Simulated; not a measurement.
Reactions of BrCdF (`[F][Cd][Br]`).

Computed with an electronic-structure code on PBE0-D4/def2-TZVP structures; ΔE is electronic, products minus reactants. CCSD(T)/CBS is the MP2 limit (def2-TZVPP, def2-QZVPP) plus CCSD(T) − MP2 in def2-TZVPP, frozen cores. This one scheme is used for every species. def2 core potentials past Kr. For Br, Cd outer-core shells are correlated without core-valence functions, which leaves a few kJ/mol of doubt a bond. Scalar relativity is left out up to krypton. One conformer a species, not always the lowest.

Question: Order these by ΔE at CCSD(T)/CBS, lowest first. (Estimate.)
A. `[F][Cd][Br]` + `CC(=O)Br` → `[Br][Cd][Br]` + `CC(=O)F`
B. `[F][Cd][Br]` + CH₃OH → `C[O][Cd][F]` + HBr
C. `[F][Cd][Br]` + HCl → `[Cl][Cd][Br]` + H–F
D. `[F][Cd][Br]` + HCl → `[F][Cd][Cl]` + HBr

Answer: A (-29.6 kcal/mol), C (-21.4 kcal/mol), D (+6.2 kcal/mol), B (+35.9 kcal/mol).

Largest T1 diagnostic: 0.018, for `C[O][Cd][F]`.

Wall-clock times of runs on species here: PBE0-D4/def2-TZVP vibrational analysis (11 runs), 1.2 s to 2.3 min each. They ran on 2 to 4 threads of various AMD EPYC, Arm Neoverse and Intel Xeon processors (where recorded). Some shared hosts; development build.
